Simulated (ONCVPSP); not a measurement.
## Pa (Z = 91): ONCV pseudisation with PBEsol, scalar-relativistic reference atom.

- Element: protactinium
- Generator: ONCVPSP 4.0.1
- Type: optimised norm-conserving Vanderbilt (ONCV)
- Functional: PBEsol
- Relativity: scalar-relativistic
- Frozen core: [Xe] 4f14 5d10
- Valence charge: 13
- Reference configuration: 5f2 6s2 6p6 6d1 7s2
- Partial waves: 6s+7s: rc 2.90 bohr, ncon 5, nbas 9, qcut 4.6 1/bohr, 2 projectors; 6p: rc 2.80 bohr, ncon 5, nbas 9, qcut 5 1/bohr, 2 projectors, debl 0.9 Ha; 6d: rc 3.05 bohr, ncon 4, nbas 9, qcut 2.9 1/bohr, 2 projectors, debl 2.4 Ha; 5f: rc 1.30 bohr, ncon 4, nbas 8, qcut 9.1 1/bohr, 2 projectors, debl 3.5 Ha
- Local potential: polynomial inside 1.10 bohr (lpopt 5, dvloc0 0 Ha)
- Core correction: Teter function, fcfact 3.5, rcfact 1.3

What the tests gave:

```json
{"Cutoffs needed": "58 Ha and 149 Ha (the cutoffs (Ha) at which the residual kinetic energy of the hardest occupied pseudo-wave falls to 1 and 0.1 mHa per electron)", "Ghost test": "ghosts flagged at negative energy: s at -246.5 eV, p at -94.2 eV; GHOST(+) flagged for d at 59.2 eV; a true bound ghost makes a file unfit for plane-wave use", "Configuration tests": "1 of 4 tests not solved or not reliable", "rms error of d²Exc/dni dnj": "5.98 mHa without and 2.15 mHa with the model core"}
```

Generation and tests took about 6.8 s on one core of a shared server CPU.
